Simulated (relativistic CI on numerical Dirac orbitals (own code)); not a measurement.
Slater and spin-orbit integrals, Cm LXXXVII

Computed by Dirac-Coulomb-Breit CI, KLI orbitals optimised for each configuration, QED by a radiative potential, unscaled Slater integrals (own radial code, finite nucleus).

Slater integrals F^k, G^k are unscaled and averaged over j, outside the closed core 1s2; ζ comes from projecting the Hamiltonian with its Breit term on Σ l·s of the shell.

- 2s2.2p5.3s: ζ(2p) = 2.599e+07, G^1(2p,3s) = 215440 cm⁻¹; <r>(2p) = 0.04862, <r^2>(2p) = 0.002932, <r>(3s) = 0.127, <r^2>(3s) = 0.01857 (bohr units).
- 2s2.2p5.3p: ζ(2p) = 2.5991e+07, F^2(2p,3p) = 547480, G^0(2p,3p) = 233590, G^2(2p,3p) = 243270, ζ(3p) = 7.3278e+06 cm⁻¹; <r>(2p) = 0.04863, <r^2>(2p) = 0.002933, <r>(3p) = 0.1277, <r^2>(3p) = 0.01906 (bohr units).
- 2s2.2p5.3d: ζ(2p) = 2.6012e+07, F^2(2p,3d) = 672570, G^1(2p,3d) = 621360, G^3(2p,3d) = 358390, ζ(3d) = 936970 cm⁻¹; <r>(2p) = 0.04863, <r^2>(2p) = 0.002933, <r>(3d) = 0.1147, <r^2>(3d) = 0.01516 (bohr units).

Averages of the first 10 configurations, taken without configuration mixing, which lowers the lowest level and can move excited configurations by several eV; other configurations of the list can lie among them:

| Configuration | Parity | States | Average energy above the lowest level (eV) |
| --- | --- | --- | --- |
| 2s2.2p6 | even | 1 | 1.7 |
| 2s2.2p5.3s | odd | 12 | 15553.1 |
| 2s2.2p5.3p | even | 36 | 16691.7 |
| 2s2.2p5.3d | odd | 60 | 17549.5 |
| 2s.2p6.3s | even | 4 | 19532.8 |
| 2s.2p6.3p | odd | 12 | 20661.6 |
| 2s.2p6.3d | even | 20 | 21519.9 |
| 2s2.2p5.4s | odd | 12 | 21901.1 |
| 2s2.2p5.4p | even | 36 | 22367.2 |
| 2s2.2p5.4d | odd | 60 | 22715.6 |

The calculation behind this needed 0.83 s of wall time on one thread (processor not recorded).
